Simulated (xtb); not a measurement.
xtb input:

```bash
xtb mol.xyz --gfn 1 --sp --chrg 0 --uhf 1
```
mol.xyz:
```
8

C     -1.47930400    -0.14178449    -0.19580731
Si     0.37161002    -0.40586404     0.04480304
O      0.95198315     1.14439921     0.13646901
H     -1.94720741    -1.12692989    -0.26708043
H     -1.67520821     0.41265772    -1.11245021
H     -1.90678403     0.39515497     0.64975504
H      0.95096109    -1.13972098    -1.10686008
H      0.63565715    -1.16355199     1.29248478
```

Q: Predict the final energy.

A: -11.34842 Eh (GFN1-xTB).
